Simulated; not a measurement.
Reaction (formal exchange of groups at a C–N bond): `CC(C)N` + `[OH][GaH][SH]` → `C[CH](C)[Ga]([OH])[SH]` + NH₃

Computed with an electronic-structure code on PBE0-D4/def2-TZVP structures; ΔE is electronic, products minus reactants. CBS: MP2 limit from def2 TZ/QZ plus the TZ coupled-cluster correction, frozen cores. This one scheme is used for every species. Functionals use def2-TZVPP. B3LYP here is the variant with VWN-RPA as its local correlation; programs differ in this. For Ga outer-core shells are correlated without core-valence functions, which leaves a few kJ/mol of doubt a bond. Scalar relativity is left out up to krypton. Each species was taken in one conformer, which may not be the lowest.

(1) Is it downhill or uphill in electronic energy at CCSD(T)/CBS, and by how much? (An estimate is asked.)

(2) What do these levels give: PBE0-D4, ωB97X-V, ωB97M-V, PBE0, B3LYP, HF/def2-TZVPP, SCS-MP2/def2-TZVPP, CCSD/def2-TZVPP, CCSD(T)/def2-TZVPP, SCS-MP2/def2-QZVPP, HF/CBS(def2), CCSD/CBS(def2)? (Best estimate.)

Largest T1 diagnostic among the species: 0.014.

Answers

(1) Computed: Downhill: ΔE = -49.5 kJ/mol.

(2) Computed: PBE0-D4 -41.6, ωB97X-V -35.4, ωB97M-V -38.5, PBE0 -36.2, B3LYP -34.3, HF/def2-TZVPP -20.8, SCS-MP2/def2-TZVPP -44.1, CCSD/def2-TZVPP -41.3, CCSD(T)/def2-TZVPP -44.3, SCS-MP2/def2-QZVPP -46.2, HF/CBS(def2) -19.6, CCSD/CBS(def2) -46.5 kJ/mol.

The D4 term adds −8.7 kJ/mol with B3LYP and −5.3 kJ/mol with PBE0; it sums over pairs of atoms, weighted by their polarisabilities, and B3LYP, whose exchange is more repulsive, gets the larger term. In def2-TZVPP, CCSD(T) changes the Hartree–Fock value by −23.5 kJ/mol (the triples alone add −3.0 kJ/mol) and MP2 changes it by −29.8 kJ/mol.

Wall times of runs on species here (4 to 15 atoms): PBE0-D4/def2-TZVPP single point (4 runs), 0.46 to 9.5 s each on 2 to 4 threads, plus one NVIDIA H100 GPU for one of the runs; PBE0-D4/def2-TZVP vibrational analysis (3 runs), 7.5 s to 1.7 min each on 2 to 4 threads. They ran on AMD EPYC 7R13 or Arm Neoverse V2 (where recorded). Some hosts and some GPUs were shared, and the program was a development build.
